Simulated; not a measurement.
Reactions of `O[SiH2]C=C[SiH2]O`.

Calculated with an electronic-structure code (gas phase, PBE0-D4/def2-TZVP geometries, no zero-point term in ΔE). CCSD(T)/CBS adds triple-zeta CCSD(T) − MP2 to the extrapolated MP2 energy (def2 sets, frozen cores). This one scheme is used for every species. Double bonds are as drawn, so ΔE can hold a change between cis and trans. Functionals use def2-TZVPP. def2 core potentials past Kr. For Ga, Te outer-core shells are correlated without core-valence functions, which leaves a few kJ/mol of doubt a bond. Scalar relativity is left out up to krypton. Each species was taken in one conformer, which may not be the lowest. Close contacts that the SMILES don't draw, and that count in the energies: Ga···O 2.24 Å in `O[SiH2][CH2][GaH2]`.

```csv
reaction,ωB97X-V (kcal/mol),CCSD(T)/CBS(def2) (kcal/mol)
`O[SiH2]/C=C\[SiH2]O` + `N[SiH](O)O` → `O[SiH2]N[SiH](O)O` + `C=C[SiH2]O`,-17.5,-17.6
`O[SiH2]/C=C\[SiH2]O` + `N=C(N)S` → `N=C(S)N[SiH2]O` + `C=C[SiH2]O`,-11.8,-12.4
`O[SiH2]/C=C\[SiH2]O` + H₂Te → `O[SiH2][TeH]` + `C=C[SiH2]O`,-12.3,-13.6
`O[SiH2]/C=C\[SiH2]O` + `[CH3][AlH][OH]` → `[CH3][AlH][O][SiH2]O` + `C=C[SiH2]O`,-29.7,-30.1
`O[SiH2]/C=C\[SiH2]O` + `[OH][AlH2]` → `O[SiH2][O][AlH2]` + `C=C[SiH2]O`,-29.5,-29.9
`O[SiH2]/C=C\[SiH2]O` + `O[SiH](Cl)Cl` → `O[SiH2]O[SiH](Cl)Cl` + `C=C[SiH2]O`,-28.6,-29.2
`O[SiH2]/C=C\[SiH2]O` + H–F → `O[SiH2]F` + `C=C[SiH2]O`,-35.4,-34.5
`O[SiH2]/C=C\[SiH2]O` + `PS` → `O[SiH2]PS` + `C=C[SiH2]O`,-3.5,-3.9
`O[SiH2]/C=C\[SiH2]O` + H₂S → `O[SiH2]S` + `C=C[SiH2]O`,-14.3,-14.4
`O[SiH2]/C=C\[SiH2]O` + `[CH3][GaH2]` → `O[SiH2][CH2][GaH2]` + `C=C[SiH2]O`,-7.5,-8.1
```

Largest T1 diagnostic: 0.014, for `N=C(N)S`.

Wall-clock times of runs on species here (2 to 14 atoms): PBE0-D4/def2-TZVPP single point (22 runs), 0.15 to 51 s each on 2 to 4 threads, plus one NVIDIA H100 GPU for 4 of the runs; PBE0-D4/def2-TZVP vibrational analysis (18 runs), 1.2 s to 4 min each on 2 to 4 threads, plus one NVIDIA H100 GPU for 2 of the runs. They ran on various AMD EPYC, Arm Neoverse and Intel Xeon processors (where recorded). Some hosts and some GPUs were shared, and the program was a development build.
